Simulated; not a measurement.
The numbers below are computed, except where a source is named.
Es XXXVII, configuration [Kr] 4d10 4f14 5s2 5p1 (the NIST ground configuration).

Level of theory: scalar-relativistic Kohn-Sham, exchange-only LDA, spin-polarised, spherical densities, point nucleus; open shells are filled with parallel spins first (spin-orbit coupling, left out, can overturn this in heavy ions) (a radial shooting solver on a logarithmic mesh with Libxc functionals).

Energy parts (hartree):
part                   energy
total             -33180.8548
kinetic            40658.4878
electron-nucleus  -82678.6806
Hartree             9307.8142
exchange            -468.4763

Orbitals (lengths in bohr, moments of r in powers of bohr; <r^-3> diverges for s and p1/2; r(90%) holds 90 % of the orbital's charge):
| orbital | occ. | eigenvalue (hartree) | r(90%) | <r^2> | <r^-3> |
|---|---|---|---|---|---|
| 1s up | 1 | -5162.074 | 0.0227 | 0.0002105 | - |
| 1s down | 1 | -5162.057 | 0.0227 | 0.0002105 | - |
| 2s up | 1 | -1028.283 | 0.0801 | 0.003114 | - |
| 2s down | 1 | -1028.273 | 0.0801 | 0.003114 | - |
| 2p up | 3 | -837.0464 | 0.0799 | 0.002915 | 65430 |
| 2p down | 3 | -837.0330 | 0.0799 | 0.002915 | 65430 |
| 3s up | 1 | -296.6664 | 0.194 | 0.01995 | - |
| 3s down | 1 | -296.6554 | 0.194 | 0.01995 | - |
| 3p up | 3 | -244.4761 | 0.206 | 0.02210 | 16410 |
| 3p down | 3 | -244.4643 | 0.206 | 0.02210 | 16410 |
| 3d up | 5 | -204.7812 | 0.195 | 0.01849 | 1696 |
| 3d down | 5 | -204.7699 | 0.195 | 0.01849 | 1696 |
| 4s up | 1 | -108.2543 | 0.402 | 0.08923 | - |
| 4s down | 1 | -108.2356 | 0.401 | 0.08921 | - |
| 4p up | 3 | -91.04836 | 0.439 | 0.1057 | 4611 |
| 4p down | 3 | -91.02654 | 0.439 | 0.1056 | 4613 |
| 4d up | 5 | -75.79035 | 0.460 | 0.1123 | 446.2 |
| 4d down | 5 | -75.76543 | 0.460 | 0.1122 | 446.5 |
| 4f up | 7 | -60.44349 | 0.454 | 0.1027 | 105.0 |
| 4f down | 7 | -60.41872 | 0.454 | 0.1025 | 105.1 |
| 5s up | 1 | -52.80687 | 0.742 | 0.3166 | - |
| 5s down | 1 | -52.68472 | 0.741 | 0.3159 | - |
| 5p up | 1 | -46.35409 | 0.810 | 0.3759 | 1568 |
| 5p down | 0 | -46.21585 | 0.809 | 0.3753 | 1574 |
| 5d up | 0 | -40.11564 | 0.870 | 0.4285 | 151.7 |
| 5d down | 0 | -39.97228 | 0.870 | 0.4281 | 152.1 |
| 6s up | 0 | -31.58292 | 1.19 | 0.8409 | - |
| 6s down | 0 | -31.47585 | 1.20 | 0.8437 | - |

The highest occupied level is 5p up at -1261.4 eV. Spin moment in Bohr magnetons: 1. Summed over all electrons, <r^2> = 4.762 bohr^2, which gives a Langevin (diamagnetic) susceptibility term of -3.77 x 10^-6 cm^3/mol. The density falls to 0.001 e/bohr^3 at r = 1.22 bohr.

Timing: the run behind this needed 0.31 s on one thread (processor not recorded).
